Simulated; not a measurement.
Neutral actinium inside a hard spherical wall (all orbitals vanish at R), configuration held at [Rn] 6d1 7s2 and not refilled when levels cross. Method: scalar-relativistic Kohn-Sham, r2SCAN, spin-polarised, spherical densities, finite nucleus; open shells are filled with parallel spins first (spin-orbit coupling, left out, can overturn this in heavy ions); meta-GGA in the generalised Kohn-Sham scheme; Fermi nuclear charge, rms radius 5.6697 fm; computed with a radial shooting solver on a logarithmic mesh with Libxc functionals. Eigenvalues in eV for spin up, with the zero of energy where the potential of the charges vanishes at infinity; a dash marks a level that is unbound or too diffuse for the functional's potential to be trusted. A positive occupied level is held by the wall or, in an anion where self-interaction has pushed it up, behind a barrier. The pressure on the wall is -dE/dV.

| R (bohr) | E (hartree) | kinetic (hartree) | e(6s) | e(6p) | e(7s) | e(6d) | e(7p, empty) | e(7d, empty) | pressure (GPa) |
|---|---|---|---|---|---|---|---|---|---|
| free | -25694.5416 | 29796.881 | -41.652 | -20.991 | -4.213 | -2.433 | -1.141 | - | 0 |
| 12 | -25694.5411 | 29796.887 | -41.604 | -20.945 | -4.180 | -2.394 | -1.024 | 2.331 | 0.00885 |
| 10 | -25694.5376 | 29796.917 | -41.420 | -20.770 | -4.047 | -2.245 | -0.706 | 3.733 | 0.0885 |
| 8 | -25694.5147 | 29797.066 | -40.718 | -20.108 | -3.452 | -1.659 | 0.498 | 7.086 | 0.918 |
| 3.5 | -25691.5159 | 29809.468 | -25.827 | -5.442 | 32.043 | 18.947 | 51.031 | 81.229 | 819 |
| 2.5 | -25679.7649 | 29851.153 | 1.329 | 28.434 | 124.24 | 68.797 | 161.26 | 213.31 | 9990 |
| 2 | -25655.2696 | 29931.652 | 49.394 | 89.945 | 270.61 | 151.09 | 326.57 | 398.01 | 49300 |
| 1.5 | -25565.0600 | 30203.063 | 218.88 | 293.62 | 682.49 | 390.85 | 774.04 | 872.03 | 360000 |

Timing: 8 timed runs behind this needed 0.25 to 0.29 s of wall time each (median 0.28 s), on one thread (processor not recorded).
